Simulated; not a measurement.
Values are calculated unless marked as measured or tabulated.
Neutral fermium inside a hard spherical wall (all orbitals vanish at R), configuration held at [Rn] 5f12 7s2 and not refilled when levels cross. Level of theory: scalar-relativistic Kohn-Sham, LDA (Slater exchange, Perdew-Wang correlation), spin-polarised, spherical densities, finite nucleus; open shells are filled with parallel spins first (spin-orbit coupling, left out, can overturn this in heavy ions); Fermi nuclear charge, rms radius 5.89 fm (estimated from 0.836 A^(1/3) + 0.57 fm) (a radial shooting solver on a logarithmic mesh with Libxc functionals). Eigenvalues in eV for spin up, with the zero of energy where the potential of the charges vanishes at infinity; a dash marks a level that is unbound or too diffuse for the functional's potential to be trusted. A positive occupied level is held by the wall or, in an anion where self-interaction has pushed it up, behind a barrier. The pressure on the wall is -dE/dV.

[
 {"R (bohr)": "free", "E (hartree)": "-34676.1507", "kinetic (hartree)": "42350.870", "e(6s)": "-60.548", "e(6p)": "-25.483", "e(5f)": "-5.671", "e(7s)": "-4.286", "e(7p, empty)": "-0.902", "e(6d, empty)": "-0.746", "pressure (GPa)": "0"},
 {"R (bohr)": "20", "E (hartree)": "-34676.1507", "kinetic (hartree)": "42350.870", "e(6s)": "-60.548", "e(6p)": "-25.483", "e(5f)": "-5.671", "e(7s)": "-4.286", "e(7p, empty)": "-0.901", "e(6d, empty)": "-0.745", "pressure (GPa)": "< 0.0001"},
 {"R (bohr)": "15", "E (hartree)": "-34676.1507", "kinetic (hartree)": "42350.870", "e(6s)": "-60.547", "e(6p)": "-25.482", "e(5f)": "-5.670", "e(7s)": "-4.285", "e(7p, empty)": "-0.881", "e(6d, empty)": "-0.741", "pressure (GPa)": "< 0.0001"},
 {"R (bohr)": "12", "E (hartree)": "-34676.1505", "kinetic (hartree)": "42350.872", "e(6s)": "-60.532", "e(6p)": "-25.467", "e(5f)": "-5.655", "e(7s)": "-4.273", "e(7p, empty)": "-0.786", "e(6d, empty)": "-0.710", "pressure (GPa)": "0.00288"},
 {"R (bohr)": "10", "E (hartree)": "-34676.1493", "kinetic (hartree)": "42350.885", "e(6s)": "-60.453", "e(6p)": "-25.389", "e(5f)": "-5.577", "e(7s)": "-4.206", "e(7p, empty)": "-0.527", "e(6d, empty)": "-0.602", "pressure (GPa)": "0.0338"},
 {"R (bohr)": "7", "E (hartree)": "-34676.1212", "kinetic (hartree)": "42351.081", "e(6s)": "-59.628", "e(6p)": "-24.582", "e(5f)": "-4.763", "e(7s)": "-3.345", "e(7p, empty)": "1.506", "e(6d, empty)": "0.375", "pressure (GPa)": "1.41"},
 {"R (bohr)": "5", "E (hartree)": "-34675.9186", "kinetic (hartree)": "42352.080", "e(6s)": "-57.152", "e(6p)": "-22.248", "e(5f)": "-2.283", "e(7s)": "0.570", "e(7p, empty)": "8.855", "e(6d, empty)": "3.576", "pressure (GPa)": "23.8"},
 {"R (bohr)": "4", "E (hartree)": "-34675.3934", "kinetic (hartree)": "42354.460", "e(6s)": "-53.576", "e(6p)": "-18.951", "e(5f)": "1.450", "e(7s)": "8.331", "e(7p, empty)": "21.687", "e(6d, empty)": "8.663", "pressure (GPa)": "143"},
 {"R (bohr)": "2.5", "E (hartree)": "-34667.8904", "kinetic (hartree)": "42385.884", "e(6s)": "-29.521", "e(6p)": "7.261", "e(5f)": "28.588", "e(7s)": "79.969", "e(7p, empty)": "118.43", "e(6d, empty)": "48.031", "pressure (GPa)": "6090"},
 {"R (bohr)": "2", "E (hartree)": "-34652.0466", "kinetic (hartree)": "42445.257", "e(6s)": "3.404", "e(6p)": "49.028", "e(5f)": "62.849", "e(7s)": "188.84", "e(7p, empty)": "249.72", "e(6d, empty)": "106.84", "pressure (GPa)": "32900"}
]

Cost: 10 timed runs behind this took 0.32 to 0.42 s of wall time each (median 0.39 s), on one thread (processor not recorded).
